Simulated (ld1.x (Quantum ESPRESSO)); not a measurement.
# PBEsol PAW dataset for terbium (Tb), scalar-relativistic all-electron reference.

```
Element                 : Tb
Generator               : ld1.x (Quantum ESPRESSO) 7.5
Type                    : PAW
Functional              : PBEsol
Relativity              : scalar-relativistic
Frozen core             : [Kr] 4d10
Valence charge          : 19
Reference configuration : 4f9 5s2 5p6 5d0 6s1.75 6p0.25
Partial waves           : 5s (bound): rcut 0.45, rcutus 0.55 bohr; 6s (bound): rcut 0.45, rcutus 0.55 bohr; 5p (bound): rcut 2.10, rcutus 2.45 bohr; 6p (bound): rcut 2.10, rcutus 2.45 bohr; 5d (bound, empty): rcut 2.25, rcutus 2.70 bohr; 5d channel at 2 Ry: rcut 2.25, rcutus 2.70 bohr; 4f (bound): rcut 0.60, rcutus 0.75 bohr; 4f channel at 2 Ry: rcut 0.60, rcutus 0.75 bohr
Local potential         : all-electron potential smoothed inside 1.65 bohr (lloc = -1)
Core correction         : Bessel-smoothed model core inside 0.40 bohr
Augmentation charge     : PSQ, inside the norm-conserving radii
```

All-electron outer shells of the reference configuration (PBEsol, scalar-relativistic, ld1.x):

```tsv
shell	level (eV)	outermost node (bohr)	outermost maximum (bohr)
4p	-280.42	0.28	0.53
4d	-147.16	0.26	0.55
5s	-47.90	0.64	1.18
5p	-25.23	0.69	1.35
6s	-3.93	1.60	3.49
4f	-3.43	–	0.56
5d	-1.59	0.78	2.12
6p	-1.33	1.95	4.77
```

Problem. Does the generator finish with these settings?

Solution. No. ld1.x (Quantum ESPRESSO) 7.5 stopped with "new_paw_hamiltonian: negative rho": the spherical valence density built from the smooth waves and the augmentation charge turned negative at some radius. The 5s radius of 0.55 bohr lies inside the outermost node of the all-electron wave at 0.64 bohr.

Timing: the run behind this lasted 1 s of wall time on one thread (processor not recorded).
